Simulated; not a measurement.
Calculated with an electronic-structure code (gas phase, PBE0-D4/def2-TZVP geometries, no zero-point term in ΔE). CBS: MP2 limit from def2 TZ/QZ plus the TZ coupled-cluster correction, frozen cores. Functionals use def2-TZVPP. HSE06 is defined as in plane-wave codes. For Ge outer-core shells are correlated without core-valence functions, which leaves a few kJ/mol of doubt a bond. Scalar relativity is left out up to krypton.

Consider the substitution at a C–Ge bond: `N#[C][GeH]([F])[F]` + `[SiH3]S` → `N#CS[SiH3]` + `[F][GeH2][F]`.

| level | ΔE (kJ/mol) |
| --- | --- |
| r2SCANh-D4 | 32.5 |
| r2SCAN0-D4 | 34.8 |
| BHLYP-D4 | 38.7 |
| revPBE | 26.6 |
| PBE0 | 31.4 |
| HSE06 | 31.2 |
| HF/def2-SVP | 54.7 |
| CCSD/CBS(def2) | 45.8 |

Task: What does CCSD(T)/CBS give? (Estimate.)

Result: Computed: +42.8 kJ/mol. The listed levels differ from it by -10.3, -8.0, -4.1, -16.2, -11.4, -11.6, 11.9, 3.0 kJ/mol.

Largest T1 diagnostic among the species: 0.014.

From r2SCAN to r2SCAN0 (25 % exact exchange), in def2-TZVPP and without D4, ΔE moves by +4.1 kJ/mol. Leaving LDA and LC-ωPBE aside and taking each functional with its dispersion term where it has one, the values, not all of them listed here, spread over 17.3 kJ/mol, from revPBE-D4 to ωB97M-V. LDA lies −6.0 kJ/mol from PBE without D4. In def2-TZVPP, CCSD(T) changes the Hartree–Fock value by −5.4 kJ/mol (the triples alone add −3.0 kJ/mol) and MP2 changes it by −9.8 kJ/mol.

CCSD(T)/CBS has its own doubt, a few kJ/mol and more with outer-core shells, so smaller differences from it don't rank the levels.

Wall times of runs on species here (5 to 7 atoms): revPBE-D4/def2-TZVPP single point (4 runs), 1.1 to 5.5 s each; PBE0-D4/def2-TZVPP single point (4 runs), 1.6 to 7 s each; LC-wPBE/def2-TZVPP single point (2 runs), 1.8 to 7.5 s each; PBE0-D4/def2-TZVP vibrational analysis (3 runs), 23 to 98 s each. They ran on 2 threads of Intel Xeon Platinum 8488C (where recorded). Some hosts were shared with other jobs. The program was a development build.
